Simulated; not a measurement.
Consider the redistribution: `C#[C][Sn]([F])([F])[F]` + `NBF` → `[NH2][Sn]([F])([F])[F]` + `C#CBF`.

Computed with an electronic-structure code on PBE0-D4/def2-TZVP structures; ΔE is electronic, products minus reactants. CCSD(T)/CBS is the MP2 limit (def2-TZVPP, def2-QZVPP) plus CCSD(T) − MP2 in def2-TZVPP, frozen cores. This one scheme is used for every species. Functionals use def2-TZVPP. def2 core potentials past Kr. For Sn outer-core shells are correlated without core-valence functions, which leaves a few kJ/mol of doubt a bond. Each species was taken in one conformer, which may not be the lowest.

**Question.** Is it downhill or uphill in electronic energy at CCSD(T)/CBS, and by how much? (Best estimate.)

**Answer.** Computed: Uphill: ΔE = +91.2 kJ/mol.

**Question.** What do these levels give: BLYP-D4, ωB97X-V, PBE, BLYP, r2SCAN, PBE0, r2SCAN0, LC-ωPBE, CCSD/def2-SVP, MP2/def2-TZVPP, SCS-MP2/def2-TZVPP, HF/CBS(def2)? (Estimate.)

**Answer.** Computed: BLYP-D4 81.1, ωB97X-V 91.5, PBE 83.3, BLYP 80.8, r2SCAN 86.6, PBE0 90.0, r2SCAN0 92.4, LC-ωPBE 96.4, CCSD/def2-SVP 104.7, MP2/def2-TZVPP 95.6, SCS-MP2/def2-TZVPP 95.1, HF/CBS(def2) 96.6 kJ/mol.

Largest T1 diagnostic among the species: 0.015.

From BLYP to BHLYP (50 % exact exchange), in def2-TZVPP and without D4, ΔE moves by +12.9 kJ/mol. At CCSD(T), def2-SVP lies +12.6 kJ/mol from the extrapolated value and def2-TZVPP +4.2 kJ/mol. Leaving LDA and LC-ωPBE aside and taking each functional with its dispersion term where it has one, the values, not all of them listed here, spread over 14.4 kJ/mol, from revPBE-D4 to PBE-QIDH. LDA lies +8.8 kJ/mol from PBE without D4.

Wall times of runs on species here (6 to 7 atoms): BLYP-D4/def2-TZVPP single point (4 runs), 0.4 to 1.4 s each on 2 to 4 threads; LC-wPBE/def2-TZVPP single point (2 runs), 1.8 to 1.9 s each on 4 threads; MP2/def2-QZVPP single point (3 runs), 6.5 to 12 s each on 2 to 4 threads; CCSD(T)/def2-QZVPP single point, 2.8 min on 2 threads. They ran on Arm Neoverse V2 or Intel Xeon at 2.8 GHz (where recorded). Some hosts were shared, and the program was a development build.
